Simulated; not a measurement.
Reactions of CH$_{6}$OSSi$_{2}$, SMILES `O=C([SiH3])S[SiH3]`.

Computed with an electronic-structure code on PBE0-D4/def2-TZVP structures; ΔE is electronic, products minus reactants. CCSD(T)/CBS is the MP2 limit (def2-TZVPP, def2-QZVPP) plus CCSD(T) − MP2 in def2-TZVPP, frozen cores. DFT in def2-TZVPP. def2 core potentials past Kr. For As, Sc, Sn outer-core shells are correlated without core-valence functions, which leaves a few kJ/mol of doubt a bond. Scalar relativity is left out up to krypton. Each species was taken in one conformer, which may not be the lowest.

```tsv
reaction	ωB97X-V (kcal/mol)	CCSD(T)/CBS(def2) (kcal/mol)
`O=C([SiH3])S[SiH3]` + `[OH][Sc]([Cl])[Cl]` → `[SiH3][O][Sc]([Cl])[Cl]` + `O=CS[SiH3]`	-28.1	-28.7
`O=C([SiH3])S[SiH3]` + `C=NC=N` → `C=N/C=N/[SiH3]` + `O=CS[SiH3]`	-12.6	-11.4
`O=C([SiH3])S[SiH3]` + `C[SiH]1B[SiH2]1` → `C[SiH]1[SiH2]B1[SiH3]` + `O=C([SiH3])S`	9.7	9.7
`O=C([SiH3])S[SiH3]` + `O[SiH2][AlH2]` → `[AlH2][SiH2]O[SiH3]` + `O=CS[SiH3]`	-27.5	-27.1
`O=C([SiH3])S[SiH3]` + `[OH][Sn][Cl]` → `[SiH3][O][Sn][Cl]` + `O=CS[SiH3]`	-29.7	-29.3
`O=C([SiH3])S[SiH3]` + `C[AsH]C` → `C[As](C)[SiH3]` + `O=C([SiH3])S`	8.2	8.2
`O=C([SiH3])S[SiH3]` + `NB(N)O` → `NB(N)O[SiH3]` + `O=C([SiH3])S`	-8.5	-7.9
`O=C([SiH3])S[SiH3]` + `BC(F)[SiH3]` → `BC(F)[SiH2][SiH3]` + `O=CS[SiH3]`	-3.5	-2.7
`O=C([SiH3])S[SiH3]` + `OB(O)Cl` → `OB(Cl)O[SiH3]` + `O=C([SiH3])S`	-6.7	-6.3
`O=C([SiH3])S[SiH3]` + `C1NCS1` → `[SiH3]N1CSC1` + `O=C([SiH3])S`	3.6	4.2
```

Largest T1 diagnostic: 0.017, for `O=C([SiH3])S`.

Wall-clock times of runs on species here (4 to 14 atoms): PBE0-D4/def2-TZVPP single point (23 runs), 0.75 to 10 s each on 2 to 4 threads; MP2/def2-QZVPP single point (22 runs), 3.2 to 46 s each on 2 to 4 threads; CCSD(T)/def2-QZVPP single point, 78 s on 4 threads; CCSD(T)/def2-TZVPP single point (23 runs), 8.5 s to 12 min each on 2 to 4 threads. They ran on various Arm Neoverse and Intel Xeon processors (where recorded). Some hosts were shared with other jobs. The program was a development build.
